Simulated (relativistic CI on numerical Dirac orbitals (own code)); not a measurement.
Calculated at this level of theory: Dirac-Coulomb-Breit CI, orbitals from a KLI potential per configuration, model QED (radiative potential, 1s self-energy scaled to tabulated hydrogen-like ionisation energies up to Z = 110 and extrapolated), unscaled Slater integrals (own radial code, finite nucleus).

CI space (outside the closed core 1s2): 2s²2p⁵, 2s2p⁶, 2s²2p⁴3s, 2s²2p⁴3p, 2s²2p⁴3d, 2p⁶3s, 2s2p⁵3s, 2p⁶3p, 2p⁶3d, 2s²2p⁴4s, 2s2p⁵3p, 2s²2p⁴4p, 2s²2p³3s², 2s²2p⁴4d, 2s²2p⁴4f, 2s2p⁵3d, 2s²2p³3s3p, 2s²2p⁴5s, 2s²2p³3s3d, 2s²2p⁴5p, 2s²2p³3p², 2s²2p⁴5d, 2s²2p⁴5f, 2s²2p⁴5g, 2s²2p³3p3d, 2s²2p³3d², 2s2p⁴3s², 2s2p⁵4s, 2s2p⁵4p, 2s2p⁴3s3p, 2s2p⁵4d, 2s2p⁵4f, 2s2p⁴3s3d, 2s2p⁴3p², 2s2p⁴3p3d, 2s2p⁵5s. Levels of other configurations are missing.

At this charge energies of transitions that change n are usually good to better than 1 %, and those within a shell (Δn = 0) to a few per cent.

Outline of the computed level scheme of Rg CIII. Lowest level of each configuration: 2s²2p⁵ ²P°3/2 at 0.0 eV; 2s2p⁶ ²S1/2 at 11376.7 eV; 2s²2p⁴3s ⁴P5/2 at 18196.6 eV; 2s²2p⁴3p ²D°5/2 at 18451.9 eV; 2s²2p⁴3d ²F7/2 at 21701.2 eV; 2s²2p⁴4s ⁴P5/2 at 27752.3 eV; 2s²2p⁴4p ²D°5/2 at 27853.6 eV; 2s²2p⁴4d ²F7/2 at 29174.3 eV.

Some strong electric-dipole decays among the lowest 45 levels: 2s²2p⁴3d ²P3/2 → 2s²2p⁵ ²P°3/2 (1.1e+16 s⁻¹); 2s²2p⁴3d ²D5/2 → 2s²2p⁵ ²P°3/2 (9.8e+15 s⁻¹); 2s²2p⁴3d ²D5/2 → 2s²2p⁵ ²P°3/2 (4.7e+15 s⁻¹); 2s²2p⁴3d ²P1/2 → 2s²2p⁵ ²P°3/2 (4.0e+15 s⁻¹); 2s²2p⁴3d ⁴P1/2 → 2s²2p⁵ ²P°3/2 (2.4e+15 s⁻¹); 2s²2p⁴3s ²P3/2 → 2s²2p⁵ ²P°3/2 (2.0e+15 s⁻¹); 2s2p⁶ ²S1/2 → 2s²2p⁵ ²P°3/2 (1.7e+15 s⁻¹); 2s²2p⁴3s ²P1/2 → 2s²2p⁵ ²P°1/2 (1.4e+15 s⁻¹).

LS names give the leading component of a level, which can be under half, so a name can repeat, a term be missing and a line seem to break the LS rules.

The run behind this took 4.6 s on one thread (processor not recorded).
